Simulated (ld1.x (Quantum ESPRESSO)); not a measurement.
## Which change was made? (Lr, ultrasoft)

lawrencium (Lr), ultrasoft, made with ld1.x (Quantum ESPRESSO) 7.5 (PBE, scalar-relativistic). Core [Rn], reference 5f14 6d0.5 7s1.5 7p1. Waves: 7s (bound): rcut 2.85, rcutus 3.50 bohr; 7s channel at 1.75 Ry: rcut 2.85, rcutus 3.50 bohr; 7p (bound): rcut 3.20, rcutus 4.25 bohr; 7p channel at 0.75 Ry: rcut 3.20, rcutus 4.25 bohr; 6d (bound): rcut 2.05, rcutus 2.55 bohr; 6d channel at 4.65 Ry: rcut 2.05, rcutus 2.55 bohr; 5f (bound): rcut 0.70, rcutus 0.90 bohr; 5f channel at 1.4 Ry: rcut 0.70, rcutus 0.90 bohr. Local part: all-electron potential smoothed inside 4.05 bohr (lloc = -1). Core correction: none. Augmentation charge: PSQ, inside the norm-conserving radii.

Cutoffs, loose and tight: the cutoffs (Ry, on a coarse ladder) from which the occupation-weighted sum of valence levels, in a spherical-Bessel basis at the reference potential, stays within 10 and 1 mRy of its value at 400 Ry. They do not see the model core or the augmentation charge, which bear on the density cutoff. Test errors are all-electron minus pseudo excitation energies from the reference, over the configurations 5f14 6d0 7s2 7p1; 5f14 6d0 7s2 7p0; 5f14 6d0 7s1 7p0; 5f14 6d0 7s0 7p0; 5f14 6d1 7s1 7p1; 5f14 6d0 7s0 7p3; 5f14 6d0 7s2 7p0.5; variants that change the core or the reference have their own tests.

The base gives: outcome: generated; cutoff, loose: 260 Ry; cutoff, tight: over 300 Ry; bound ghosts: none; largest test error (meV): +295.

(1) After one change the result is: outcome: failed: find_q: too many iterations. Which change was it?
A. all radii scaled by about 1.39 (s 4.86, p 5.90, d 3.54, f 1.24 bohr, rcut 3.96/4.44/2.84/0.98); local potential all-electron potential smoothed inside 5.62 bohr (lloc = -1)
B. reference 5f13 6d1 7s2 7p1
C. augmentation PSQ, radius 0.55 bohr
D. core correction a·sin(br)/r model core inside 0.96 bohr

## Answers

(1) C. The others give: all radii scaled by about 1.39 (s 4.86, p 5.90, d 3.54, f 1.24 bohr, rcut 3.96/4.44/2.84/0.98); local potential all-electron potential smoothed inside 5.62 bohr (lloc = -1) → outcome: failed: chargeps: negative rho | core correction a·sin(br)/r model core inside 0.96 bohr → outcome: generated; cutoff, loose: 260 Ry; cutoff, tight: over 300 Ry; bound ghosts: none; largest test error (meV): -175 | reference 5f13 6d1 7s2 7p1 → outcome: generated; cutoff, loose: 260 Ry; cutoff, tight: over 300 Ry; bound ghosts: none; largest test error (meV): -684.

Run times: 5 timed runs behind this (2 unconverged or failed) lasted 0.2 to 4.1 s of wall time each (median 2.7 s), on one thread (processor not recorded).
